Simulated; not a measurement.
ScCl porphine (C20H12ClN4Sc). Charge 0, multiplicity 1. Geometry PBE-D4/def2-SVP, basis def2-TZVP.

```xyz
38

C     0.867   -3.566    2.292
C    -0.165   -3.064    3.050
C    -0.625   -1.860    2.389
C    -1.646   -1.016    2.860
C    -2.067    0.198    2.290
C    -3.069    1.081    2.851
C    -3.153    2.170    2.016
C    -2.203    1.953    0.944
C    -1.945    2.851   -0.105
C    -0.978    2.712   -1.116
C    -0.686    3.700   -2.135
C     0.346    3.198   -2.893
C     0.684    1.904   -2.338
C     1.718    1.070   -2.797
C     2.126   -0.153   -2.239
C     3.251   -0.945   -2.693
C     3.336   -2.035   -1.858
C     2.262   -1.909   -0.893
C     2.017   -2.797    0.168
C     1.037   -2.668    1.167
N     0.114   -1.646    1.245
N     1.538   -0.763   -1.150
N    -0.138    1.628   -1.265
N    -1.562    0.745    1.130
H     1.473   -4.460    2.479
H    -0.575   -3.464    3.985
H    -2.145   -1.321    3.791
H    -3.627    0.892    3.777
H    -3.794    3.055    2.118
H    -2.539    3.776   -0.117
H    -1.202    4.662   -2.244
H     0.847    3.666   -3.749
H     2.289    1.428   -3.666
H     3.900   -0.689   -3.539
H     4.067   -2.852   -1.881
H     2.683   -3.669    0.242
Sc   -0.462   -0.343   -0.401
Cl   -1.978   -1.468   -1.716
```

```json
{"run": "A", "HOMO (eV)": "-5.52", "LUMO (eV)": "-3.51"}
{"run": "B", "HOMO (eV)": "-5.09", "LUMO (eV)": "-3.08"}
{"run": "C", "HOMO (eV)": "-5.29", "LUMO (eV)": "-3.27"}
{"run": "D", "HOMO (eV)": "-5.97", "LUMO (eV)": "-2.76"}
{"run": "E", "HOMO (eV)": "-5.42", "LUMO (eV)": "-3.25"}
```

Single mean-field runs in def2-TZVP are fitted with def2-universal-jkfit.

Q: The runs used BLYP, LDA (SPW92), PBE, PBE0, r2SCAN. Estimate which is which.

A: A LDA (SPW92) (0 % exact exchange); B BLYP (0 % exact exchange); C PBE (0 % exact exchange); D PBE0 (25 % exact exchange); E r2SCAN (0 % exact exchange). Exact exchange lowers occupied and raises empty levels; among semilocal functionals meta-GGAs tend to open the gap a little, and such runs are hard to tell apart. The gap grows from 2.01 eV (LDA (SPW92)) to 3.21 eV (PBE0). The restricted singlet is unstable towards broken spin symmetry in Hartree–Fock (as tested in another run); at LDA (SPW92)/def2-TZVP, BLYP-D4/def2-TZVP, PBE-D4/def2-TZVP, PBE0-D4/def2-TZVP and others this wasn't settled.

Run times: 5 timed runs behind this (inputs of 38 atoms) needed 4.5 to 9 s of wall time each (median 4.6 s), on one NVIDIA H100 GPU, with 2 threads of AMD EPYC 7R13. For example: PBE0-D4/def2-TZVP single point, 4.6 s; PBE-D4/def2-TZVP single point, 4.6 s; BLYP-D4/def2-TZVP single point, 8.1 s. Launch command: `dft run in.yaml --threads 2 --pin off --events-out ev --progress --plain --max-ram 22528MiB --backend cuda --devices 0, --max-vram 18GiB`. The times give a sense of scale, and aren't a controlled comparison. The hosts and some GPUs were shared, so the times are rough. The program was a development build.
